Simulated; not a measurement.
The gradient vanishes at this geometry of C3H9Si.

```xyz
13

C     -0.1584     1.8915     0.1142
Si    -0.0570     0.1312    -0.4528
C     -1.4663    -0.8827     0.2833
C      1.6256    -0.6051    -0.0257
H     -1.1036     2.3827     0.3628
H      0.7159     2.5449     0.1849
H     -0.2044     0.1008    -1.9539
H     -1.3954    -0.9228     1.3802
H     -1.4454    -1.9144    -0.0980
H     -2.4421    -0.4478     0.0217
H      2.4387    -0.0095    -0.4659
H      1.7127    -1.6308    -0.4136
H      1.7796    -0.6378     1.0629
```
Charge 0, spin multiplicity 2.

**Question.** Is this stationary point a minimum or a saddle point for PBE/def2-TZVP, unrestricted? Give the evidence from the Hessian.

**Answer.** Minimum. Vibrational wavenumbers (cm⁻¹): 61, 149, 157, 195, 204, 238, 544, 587, 613, 643, 690, 701, 723, 801, 833, 870, 870, 1227, 1234, 1350, 1402, 1405, 1412, 1416, 2083, 2971, 2971, 3051, 3052, 3052, 3052, 3054, 3143. At this point <S²> = 0.75.
